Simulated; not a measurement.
The lead ion Pb2+, configuration [Hg] (the NIST ground configuration). All-electron calculation, non-relativistic Kohn-Sham, PBE, spin-unpolarised, spherical densities, point nucleus; relativity is left out, which matters for an element this heavy. Program: a radial shooting solver on a logarithmic mesh with Libxc functionals.

Normalised radial functions P(r) = r R(r), r in bohr:

r	4p	4d	6s
0.00174	0.0079	0.0001	0.0291
0.002723	0.0187	0.0003	0.0419
0.004296	0.0436	0.0010	0.0573
0.006724	0.0965	0.0037	0.0711
0.01052	0.2013	0.0129	0.0738
0.01647	0.3813	0.0422	0.0489
0.02599	0.6169	0.1288	-0.0188
0.04068	0.7212	0.3348	-0.1025
0.06367	0.3329	0.6987	-0.1032
0.09965	-0.6183	1.0026	0.0597
0.1572	-0.9790	0.5742	0.1672
0.2461	0.4787	-0.8135	-0.0971
0.3852	1.7859	-1.7092	-0.2108
0.6029	1.0647	-1.0754	0.2523
0.9512	0.1754	-0.2355	0.2467
1.489	0.0064	-0.0147	-0.4692
2.33	0.0000	-0.0002	-0.7425
3.647	0.0000	0.0000	-0.3623
5.754	0.0000	0.0000	-0.0524

4p: eigenvalue -615.50 eV, 2 radial nodes at r = 0.0758, 0.220 bohr, <r> = 0.429 bohr, 90 % of the charge inside 0.620 bohr. 4d: eigenvalue -425.53 eV, 1 radial node at r = 0.194 bohr, <r> = 0.434 bohr, 90 % of the charge inside 0.644 bohr. 6s: eigenvalue -23.987 eV, 5 radial nodes at r = 0.0234, 0.0874, 0.218, 0.485, 1.13 bohr, <r> = 2.43 bohr, 90 % of the charge inside 3.49 bohr.

The calculation behind this took 0.14 s on one thread (processor not recorded).
